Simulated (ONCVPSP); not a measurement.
# Logarithmic derivatives: Zr (Z = 40), ONCV

* Element: Zr
* Generator: ONCVPSP 4.0.1
* Type: optimised norm-conserving Vanderbilt (ONCV)
* Functional: PBE
* Relativity: scalar-relativistic
* Frozen core: [Kr]
* Valence charge: 4
* Reference configuration: 4d2 5s2
* Partial waves: 5s: rc 3.15 bohr, ncon 5, nbas 9, qcut 1.6 1/bohr, 1 projector; p scattering state at 0.06 Ha: rc 2.65 bohr, ncon 3, nbas 7, qcut 2.5 1/bohr, 2 projectors, debl 2.4 Ha; 4d: rc 2.90 bohr, ncon 4, nbas 9, qcut 6.2 1/bohr, 1 projector
* Local potential: polynomial inside 1.95 bohr (lpopt 5, dvloc0 0 Ha)
* Core correction: Teter function, fcfact 5.75, rcfact 1.35

The phase is arctan(r·R′/R) of the radial function R(r), unwrapped; energies in Ha, scanned from -2 to 5 Ha. A pole is an energy at which the radial function vanishes at the test radius. The pseudo phase is shifted by a multiple of π to meet the all-electron one at the reference energy, and phase errors are pseudo minus all-electron; the curves can meet again beyond the range given. Levels narrower than the energy grid can be missing from the lists of poles. n/a: not evaluated, since a narrow level or a reset projector energy made the automatic matching unsafe.

```tsv
channel	radius (bohr)	reference energy (Ha)	poles, all-electron	poles, pseudo	unbroken range about the reference energy with phases within 0.05 rad	phase error 1 Ha above the reference energy (rad)
s	3.21	-0.16	0.61, 3.62	0.55, 2.23	n/a	n/a
p	2.70	0.06	-1.12, 1.98	1.80, 2.25	-0.5 to 0.4	-0.039
d	2.95	-0.13	0.09, 2.41	0.09, 2.59	below 0.7	+0.176
```

Note: ghosts flagged at negative energy: s at -38.4 eV; GHOST(+) flagged for p at 60.4 eV. A true bound ghost makes a file unfit for plane-wave use.

Phases in the s channel:

| E (Ha) | all-electron | pseudo |
| --- | --- | --- |
| -1.98 | 1.436 | 4.499 |
| -1.80 | 1.357 | 4.482 |
| -1.62 | 1.333 | 4.458 |
| -1.44 | 1.306 | 4.367 |
| -1.26 | 1.273 | 1.280 |
| -1.08 | 1.226 | 1.226 |
| -0.90 | 1.154 | 1.153 |
| -0.72 | 1.031 | 1.028 |
| -0.54 | 0.776 | 0.770 |
| -0.36 | 0.139 | 0.134 |
| -0.18 | -0.759 | -0.759 |
| 0.00 | -1.189 | -1.191 |
| 0.18 | -1.375 | -1.380 |
| 0.36 | -1.478 | -1.488 |
| 0.54 | -1.547 | -1.567 |
| 0.72 | -1.603 | -1.639 |
| 0.90 | -1.656 | -1.730 |
| 1.08 | -1.714 | -1.905 |
| 1.26 | -1.792 | -2.647 |
| 1.44 | -1.920 | -4.178 |
| 1.62 | -2.209 | -4.488 |
| 1.80 | -3.074 | -4.595 |
| 1.98 | -4.022 | -4.655 |
| 2.16 | -4.341 | -4.697 |
| 2.34 | -4.473 | -4.734 |
| 2.52 | -4.546 | -4.769 |
| 2.70 | -4.592 | -4.809 |
| 2.88 | -4.626 | -4.861 |
| 3.06 | -4.652 | -4.942 |
| 3.24 | -4.674 | -5.106 |
| 3.42 | -4.693 | -5.615 |
| 3.60 | -4.710 | -6.919 |
| 3.78 | -4.727 | -7.441 |
| 3.96 | -4.744 | -7.604 |
| 4.14 | -4.762 | -7.683 |
| 4.32 | -4.783 | -7.729 |
| 4.50 | -4.807 | -7.761 |
| 4.68 | -4.840 | -7.786 |
| 4.86 | -4.885 | -7.805 |

Run time: the ONCVPSP run behind this needed 3.9 s on one thread (processor not recorded).
